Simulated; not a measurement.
Reactions of `C=NCN[SiH3]`.

Isolated molecules relaxed with PBE0-D4/def2-TZVP; ΔE leaves out vibrations. CCSD(T)/CBS adds triple-zeta CCSD(T) − MP2 to the extrapolated MP2 energy (def2 sets, frozen cores). This one scheme is used for every species, atoms too. Double bonds are as drawn, so ΔE can hold a change between cis and trans. No spin–orbit coupling; open shells (•) take unrestricted orbitals. Spin–orbit coupling would lower the free atoms: a little for C, Si. def2 core potentials past Kr. For Sb outer-core shells are correlated without core-valence functions, so the limit isn't a true one: a few kJ/mol of doubt a bond, and 10 to 20 or more in all where bonds break to atoms. One conformer a species, not always the lowest.

```json
{"reaction": "`C=NCN[SiH3]` → `C[SiH2]C(=N)N`", "HF/CBS(def2) (kJ/mol)": "-41"}
{"reaction": "`C=NCN[SiH3]` → `C=N[SiH2]NC`", "HF/CBS(def2) (kJ/mol)": "-91"}
{"reaction": "`C=NCN[SiH3]` → 2 C• + 8 H• + 2 N• + Si•", "HF/CBS(def2) (kJ/mol)": "3307"}
{"reaction": "`C=NCN[SiH3]` → `C1NC[SiH2]N1`", "HF/CBS(def2) (kJ/mol)": "-43"}
{"reaction": "`C=NCN[SiH3]` + NH₃ → `NCN[SiH3]` + `C=N`", "HF/CBS(def2) (kJ/mol)": "13"}
{"reaction": "`C=NCN[SiH3]` → `NC/N=C/[SiH3]`", "HF/CBS(def2) (kJ/mol)": "68"}
{"reaction": "`C=NCN[SiH3]` → `CN(C)[Si]N`", "HF/CBS(def2) (kJ/mol)": "-88"}
{"reaction": "`C=NCN[SiH3]` + `[OH][SbH2]` → `C=NC[O][SbH2]` + `N[SiH3]`", "HF/CBS(def2) (kJ/mol)": "2"}
{"reaction": "`C=NCN[SiH3]` + H₂S → `[SiH3]NCS` + `C=N`", "HF/CBS(def2) (kJ/mol)": "12"}
{"reaction": "`C=NCN[SiH3]` → `C/N=C/N[SiH3]`", "HF/CBS(def2) (kJ/mol)": "-65"}
```

(1) Give the CCSD(T)/CBS values in the same order. (Best estimate.)

Largest T1 diagnostic: 0.014, for `[OH][SbH2]`.

## Answers

(1) Computed: -59, -84, 4685, -64, 23, 62, -119, 2, 10, -64 kJ/mol.

Wall-clock times of runs on species here (3 to 13 atoms): PBE0-D4/def2-TZVP vibrational analysis (7 runs), 2.9 s to 3.6 min each; PBE0-D4/def2-TZVP relaxation (15 runs), 0.6 to 65 s each. They ran on 2 to 4 threads of various AMD EPYC and Arm Neoverse processors (where recorded). Some hosts were shared with other jobs. The program was a development build.
